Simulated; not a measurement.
Input (RI-MP2/def2-TZVPP):
A basis named .json is the Basis Set Exchange file of that set.

Input:
```yaml
crystal:
  periodic: [false, false, false]
  atoms:
    - {symbol: Cs, position_ang: [-0.00000000, -0.00000000, -0.73608574]}
    - {symbol: Cl, position_ang: [0.00000000, 0.00000000, 2.38145385]}
basis:
  gaussian:
    orbitals: def2-TZVPP
    fitting: {mean_field: def2-universal-jkfit, correlation: def2-TZVPP-RIFIT.json}
total_charge: -1
magnetization: {spin_polarized: true, initial_magnetization: 1}
correlation: {method: mp2, electrons: outside_noble_gas}
```

End of the output:

```
integrals: 0.01 GiB planned
258 factors; integrals over basis functions are off by at most 1.4e0 eV
232 factors; integrals over basis functions are off by at most 7.9e-1 eV
mean field: 0.11 GiB planned
mean field evaluation 1: about -13046.4075 eV, gradient 8.2e0 eV
mean field evaluation 2: about -13046.7860 eV, gradient 4.1e0 eV
mean field evaluation 4: about -13046.8885 eV, gradient 4.1e-1 eV
mean field evaluation 8: about -13046.8972 eV, gradient 1.4e-6 eV
mean field evaluation 16: about -13046.8182 eV, gradient 2.2e0 eV
mean field evaluation 32: about -13046.0933 eV, gradient 6.9e-1 eV
mean field -13046.89720999 eV, -479.4646289625 hartree, gradient 1.4e-6 eV, S^2 0.750133; 9 other end points of the search recorded, 0 dependent functions left out
9 core orbitals not correlated, not the lowest: weight in the atoms' cores, before any rotation towards them, 0.974 or more for the frozen orbitals, at most 0.017 for the correlated occupied ones
reference -13046.89720999 eV, -479.4646289625 hartree; 5, 4 occupied and 64, 65 virtual orbitals, 232 factors
second order -5.43905788 eV of doubles, -0.00000000 eV of singles
Total energy: -13052.33626786 eV, -479.6645106527 hartree
```
